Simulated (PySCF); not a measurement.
C₄H₂AlF.
Numbering: `[CH:1]#[C:2][Al:3]([F:4])[C:5]#[CH:6]` (hydrogens: H7 on C1; H8 on C6)

Geometry (PBE0-D3(BJ)/def2-SVP, Å), atoms numbered from 1 in this order:
```
atom  x, y, z in Å
C1     2.261    1.550    0.928
C2     1.471    0.780    0.407
Al3    0.240   -0.416   -0.387
F4     0.687   -1.185   -1.789
C5    -1.468   -0.779    0.345
C6    -2.564   -1.001    0.833
H7     2.962    2.228    1.385
H8    -3.533   -1.198    1.261
```

The closed-shell ground state was solved at several levels (PySCF, density fitting, gas phase, non-relativistic).

```
            level  basis functions  total energy (Eh)  HOMO (eV)  LUMO (eV)  gap (eV)  dipole (D)
       PBE0/6-31G               62          -495.3646      -8.27      -1.71      6.56        2.71
mPW1PW91/pcSseg-2              251          -495.9147      -8.43      -1.80      6.63        2.24
     KT2/pcSseg-2              251          -502.3155      -7.19      -2.70      4.49        2.20
   B97-D/pcSseg-2              251          -495.8031      -7.12      -2.48      4.64        2.12
    BLYP/pcSseg-2              251          -495.9488      -7.02      -2.50      4.52        2.14
```

**Question.** Estimate the row for BP86/pcSseg-2, a basis of 251 functions; the other rows only guide the guess.

**Answer.** Total energy -496.0003 Eh, HOMO -7.29 eV, LUMO -2.69 eV, gap 4.60 eV, dipole 2.15 D.

**Question.** Over all these levels, which gives the widest orbital gap and which the narrowest?

**Answer.** mPW1PW91/pcSseg-2 (global hybrid, 25 % exact exchange) has the widest, 6.63 eV, and KT2/pcSseg-2 (GGA) the narrowest, 4.49 eV. The two share the basis. From the narrowest to the widest the HOMO moves by -1.24 eV and the LUMO by +0.90 eV.

**Question.** How far do the dipole and the HOMO energy spread over the levels?

**Answer.** The dipole runs from 2.12 to 2.71 D (mean 2.26 D) and the HOMO from -8.43 to -7.02 eV.

Note: B97-D ran without an empirical dispersion term, which enters the total energy and its gradient alone.

Wall-clock times with 8 atoms in the input: PBE0/6-31G NMR shielding, 3.6 s; mPW1PW91/pcSseg-2 NMR shielding, 18 s; BP86/pcSseg-2 NMR shielding, 23 s; BLYP/pcSseg-2 NMR shielding, 25 s; B97-D/pcSseg-2 NMR shielding, 25 s; KT2/pcSseg-2 NMR shielding, 25 s. They ran on one thread of Arm Neoverse V2. Each time covers all that its run computed. The hosts were shared with other jobs, which can slow a run.
